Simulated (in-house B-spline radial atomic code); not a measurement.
Orbital energies and mean radii along the 31-electron series, configuration [Ar] 3d10 4s2 4p1. The effective charge is n√(-2ε), a non-relativistic measure. Computed with a radial B-spline atomic code at the basis-set limit: Dirac-Hartree-Fock, average of the configuration, finite nuclei.

```
  ion   Z  energy of 4p1/2 (Eh)  mean radius of 4p1/2 (bohr)  energy of 3d5/2 (Eh)  mean radius of 3d5/2 (bohr)  energy of 4p3/2 (Eh)  mean radius of 4p3/2 (bohr)  effective charge of 4p1/2
Rn55+  86                -129.2                       0.3117               -216.84                      0.14804               -121.04                      0.33359                       64.3
Fr56+  87                -133.8                      0.30625               -223.89                      0.14592               -125.11                       0.3284                     65.434
Ra57+  88                -138.5                      0.30094               -231.05                      0.14387               -129.26                      0.32336                     66.573
Ac58+  89                     ?                            ?                     ?                            ?                     ?                            ?                          ?
Th59+  90               -148.19                      0.29073               -245.71                      0.13992               -137.75                      0.31371                     68.862
Pa60+  91                     ?                            ?                     ?                            ?                     ?                            ?                          ?
 U61+  92               -158.29                      0.28103               -260.81                      0.13617               -146.53                      0.30458                     71.171
Np62+  93                     ?                            ?                     ?                            ?                     ?                            ?                          ?
Pu63+  94               -168.82                      0.27178               -276.36                      0.13262                -155.6                      0.29593                       73.5
Am64+  95               -174.25                      0.26732                -284.3                      0.13091               -160.23                      0.29177                     74.672
Cm65+  96               -179.79                      0.26296               -292.36                      0.12925               -164.94                      0.28772                      75.85
```

Problem. Fill in the row of Ac58+.

Solution. energy of 4p1/2 (Eh): -143.29; mean radius of 4p1/2 (bohr): 0.29577; energy of 3d5/2 (Eh): -238.32; mean radius of 3d5/2 (bohr): 0.14186; energy of 4p3/2 (Eh): -133.47; mean radius of 4p3/2 (bohr): 0.31847; effective charge of 4p1/2: 67.715.

Problem. Fill in the row of Pa60+.

Solution. energy of 4p1/2 (Eh): -153.19; mean radius of 4p1/2 (bohr): 0.28582; energy of 3d5/2 (Eh): -253.2; mean radius of 3d5/2 (bohr): 0.13802; energy of 4p3/2 (Eh): -142.11; mean radius of 4p3/2 (bohr): 0.30908; effective charge of 4p1/2: 70.014.

Problem. Fill in the row of Np62+.

Solution. energy of 4p1/2 (Eh): -163.5; mean radius of 4p1/2 (bohr): 0.27635; energy of 3d5/2 (Eh): -268.53; mean radius of 3d5/2 (bohr): 0.13438; energy of 4p3/2 (Eh): -151.03; mean radius of 4p3/2 (bohr): 0.30019; effective charge of 4p1/2: 72.333.

Problem. How does the screening of 4p1/2 change?

Solution. Z less the effective charge goes from 21.70 at Z = 86 to 20.15 at Z = 96; as the effective charge is taken from the energy by the non-relativistic formula, relativistic binding enters this too.

Time and hardware: 11 timed runs behind this took 0.52 to 1.1 s of wall time each (median 0.64 s), on one thread (processor not recorded).
